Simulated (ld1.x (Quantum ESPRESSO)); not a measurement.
# Building the ultrasoft potential for Al (PBE, fully relativistic).

* Element: aluminium (Al)
* Generator: ld1.x (Quantum ESPRESSO) 7.5
* Type: ultrasoft
* Functional: PBE
* Relativity: fully relativistic
* Frozen core: [Ne]
* Valence charge: 3
* Reference configuration: 3s1.75 3p1.25
* Partial waves: 3s (bound): rcut 2.10, rcutus 2.60 bohr; 3s channel at -0.25 Ry: rcut 2.10, rcutus 2.60 bohr; 3p (bound): rcut 1.65, rcutus 1.85 bohr; 3p channel at 0.95 Ry: rcut 1.65, rcutus 1.85 bohr; 3d channel at 0.2 Ry: rcut 2.20, rcutus 2.90 bohr; 3d channel at 2.6 Ry: rcut 2.20, rcutus 2.90 bohr
* Local potential: all-electron potential smoothed inside 1.85 bohr (lloc = -1)
* Core correction: Bessel-smoothed model core inside 0.85 bohr
* Augmentation charge: PSQ, inside the norm-conserving radii

Open shells are filled in proportion to 2j + 1 (rel_dist='average').

All-electron outer shells of the reference configuration (PBE, scalar-relativistic, ld1.x):

```
shell  level (eV)  outermost node (bohr)  outermost maximum (bohr)
   2s     -108.64                   0.16                      0.50
   2p      -70.11                      –                      0.43
   3s       -7.97                   0.80                      2.09
   3p       -2.88                   0.82                      2.61
```

Problem. Estimate the cutoffs (Ry, on a coarse ladder) from which the occupation-weighted sum of valence levels, in a spherical-Bessel basis at the reference potential, stays within 10 and 1 mRy of its value at 400 Ry.

Solution. 6 Ry and 8 Ry.

Problem. Does the potential have ghost states?

Solution. No extra level below or beside the all-electron valence levels (s, p1/2, p3/2, d3/2, d5/2, f tested).

Problem. Is the overlap operator S = 1 + Σ q|β⟩⟨β| positive definite (Bessel basis up to 400 Ry)?

Solution. Yes: its lowest eigenvalue is 0.45 (s channel).

Its largest configuration-test error is -1.2 meV (3s2 3p0). Test run stopped at test 3 of 7 (negative rho).

Time and hardware: the run behind this took 1.3 s on one thread (processor not recorded).
